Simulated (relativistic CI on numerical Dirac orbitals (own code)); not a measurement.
## What each ingredient does to the levels of At16+

Base calculation: Dirac-Coulomb-Breit CI, separate exchange-only KLI orbitals for each configuration, model QED (radiative potential, 1s self-energy scaled to tabulated hydrogen-like ionisation energies), unscaled Slater integrals.

CI space (outside the closed core [Kr] 4d10 4f14): 5s²5p⁶5d, 5s²5p⁶5f, 5s²5p⁵5d², 5s²5p⁶6s, 5s²5p⁶5g, 5s5p⁶5d², 5s²5p⁶6p, 5s²5p⁵5d5f, 5s²5p⁶6d, 5s²5p⁵5d5g, 5s5p⁶5d5f, 5s²5p⁵5d6s, 5s²5p⁶7s, 5p⁶5d³, 5p⁵5d⁴. Double excitations out of closed p, d and f shells are left out; levels of such configurations are missing from the list, as are those of other unlisted configurations, and high levels can miss mixing partners. These lack a partner that the ground configuration has and come out too high: 5s²5p⁵5d5f, 5s²5p⁵5d5g, 5s²5p⁵5d6s.

The lowest level and the first level of each name with at least 55 % of one term (blank where a level has no safe partner in the second run):

```csv
Level,Base (cm⁻¹),Shift (cm⁻¹)
5s²5p⁶5d ²D3/2,0,0
5s²5p⁶5d ²D5/2,45768,-45768
5s²5p⁵5d² ⁴D°1/2,598877,-44138
5s²5p⁶6s ²S1/2,625253,+134501
5s²5p⁵5d² ⁴G°9/2,650125,-76330
5s²5p⁵5d² ⁴G°11/2,663331,-89536
5s²5p⁵5d² ²H°11/2,701268,-90735
5s²5p⁵5d² ²P°1/2,729106,-121929
5s²5p⁵5d² ²P°3/2,772193,
5s²5p⁶6p ²P°1/2,796494,+108266
5s²5p⁶5f ²F°7/2,824633,-476
5s²5p⁶6p ²P°3/2,892347,+12412
5s²5p⁶6d ²D3/2,1166256,+5749
5s²5p⁶6d ²D5/2,1185020,-13015
```

At this charge energies of transitions that change n are usually good to better than 1 %, and those within a shell (Δn = 0) to a few per cent.

Q: One thing was changed in a second run, which moved the levels as shown. Which?
A. Breit term removed
B. QED terms removed
C. configuration mixing switched off
D. non-relativistic limit

A: D. Non-relativistic limit. Without relativity the fine structure collapses and s electrons lose their extra binding.

LS names give the leading component of a level, which can be under half, so a name can repeat, a term be missing and a line seem to break the LS rules.

Cost: of two timed runs behind this, the shorter needed 1.5 s of wall time and the longer 2.1 s, on one thread of AMD EPYC 7R43 (Zen 3). The hosts were shared with other jobs.
